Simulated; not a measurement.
Compare A (`[SiH3]N[CH2][GeH3]`) with its isomer B (`C[NH][GeH2][SiH3]`).

Program: an electronic-structure code. Geometries: PBE0-D4/def2-TZVP. ΔE: electronic, gas phase. CCSD(T)/CBS is the MP2 limit (def2-TZVPP, def2-QZVPP) plus CCSD(T) − MP2 in def2-TZVPP, frozen cores. DFT in def2-TZVPP. B3LYP here is the variant with VWN-RPA as its local correlation; programs differ in this. For Ge outer-core shells are correlated without core-valence functions, which leaves a few kJ/mol of doubt a bond. Scalar relativity is left out up to krypton. Each species was taken in one conformer, which may not be the lowest.

(1) Which is lower in electronic energy at CCSD(T)/CBS, and by how much? (An estimate is asked.)

(2) Give E(B) − E(A) in kJ/mol with HF/def2-TZVPP, r2SCAN-D4, CCSD(T)/def2-TZVPP, MP2/def2-TZVPP, CCSD/def2-TZVPP, B3LYP, B2PLYP. (Estimate.)

Largest T1 diagnostic: 0.012.

Answers

(1) The calculation gave: A, by 10.4 kJ/mol.

(2) Computed: HF/def2-TZVPP 16.1, r2SCAN-D4 5.4, CCSD(T)/def2-TZVPP 9.2, MP2/def2-TZVPP 14.3, CCSD/def2-TZVPP 10.6, B3LYP 8.7, B2PLYP 10.8. None reverses the order clearly.

From PBE to PBE0 (25 % exact exchange), in def2-TZVPP and without D4, E(B) − E(A) moves by +4.0 kJ/mol.

Wall-clock times of runs on species here (13 atoms): PBE0-D4/def2-TZVPP single point (2 runs), 1.4 to 4.4 s each; CCSD(T)/def2-TZVPP single point (2 runs), 78 s to 5.3 min each. They ran on 4 threads of AMD EPYC 9R45 or Arm Neoverse V1. The hosts were shared, so the times are rough. The program was a development build.
